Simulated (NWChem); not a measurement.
|  | SMILES | formula | geometry optimised at |
|---|---|---|---|
| A | [F][Cd][SiH3] | CdSiH3F | PBE0/def2-SVP |
| B | C(=C)=CC#N | C4H3N | PBE0/def2-SVP |
| C | [CH3][Cd][OH] | CH4CdO | PBE0/def2-SVP |
| D | [Te](O)O | H2TeO2 | PBE0/def2-SVP |

Problem. Rank by dipole moment, lowest first, as NWChem gives it at Hartree-Fock/def2-SVP; def2 core potentials past Kr. Flexible species stand in one conformer each, which need not be the lowest.

Solution. D (1.39 D), C (2.23 D), A (2.59 D), B (4.71 D)
